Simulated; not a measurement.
Results of a calculation; reference values are marked as such.
Cf L, configuration [Kr] 4d10 4f3.

Code: a radial shooting solver on a logarithmic mesh with Libxc functionals. Model: non-relativistic Kohn-Sham, PBE, spin-polarised, spherical densities, point nucleus; open shells are filled with parallel spins first (spin-orbit coupling, left out, can overturn this in heavy ions); relativity is left out, which matters for an element this heavy.

Energy parts (hartree):
total: -28238.8165
kinetic: 28235.8058
electron-nucleus: -62598.7180
Hartree: 6511.9862
exchange-correlation: -387.8905

Orbitals (lengths in bohr, moments of r in powers of bohr):
| orbital | occ. | eigenvalue (hartree) | <r^2> |
|---|---|---|---|
| 1s down | 1 | -4292.776 | 0.0003177 |
| 1s up | 1 | -4292.776 | 0.0003177 |
| 2s up | 1 | -822.7217 | 0.004854 |
| 2s down | 1 | -822.7026 | 0.004853 |
| 2p up | 3 | -800.2556 | 0.003558 |
| 2p down | 3 | -800.2445 | 0.003558 |
| 3s up | 1 | -271.5729 | 0.02845 |
| 3s down | 1 | -271.2786 | 0.02843 |
| 3p up | 3 | -260.6923 | 0.02584 |
| 3p down | 3 | -260.4278 | 0.02582 |
| 3d up | 5 | -240.4888 | 0.01941 |
| 3d down | 5 | -240.3036 | 0.01938 |
| 4s up | 1 | -121.9404 | 0.1117 |
| 4s down | 1 | -121.7101 | 0.1119 |
| 4p up | 3 | -116.8324 | 0.1095 |
| 4p down | 3 | -116.5961 | 0.1097 |
| 4d up | 5 | -107.5306 | 0.1024 |
| 4d down | 5 | -107.2713 | 0.1027 |
| 4f up | 3 | -95.49781 | 0.08368 |
| 4f down | 0 | -95.16678 | 0.08397 |

The highest occupied level is 4f up at -2598.6 eV. Spin moment in Bohr magnetons: 3.

Timing: the run behind this took 0.18 s (wall time) on one thread (processor not recorded).
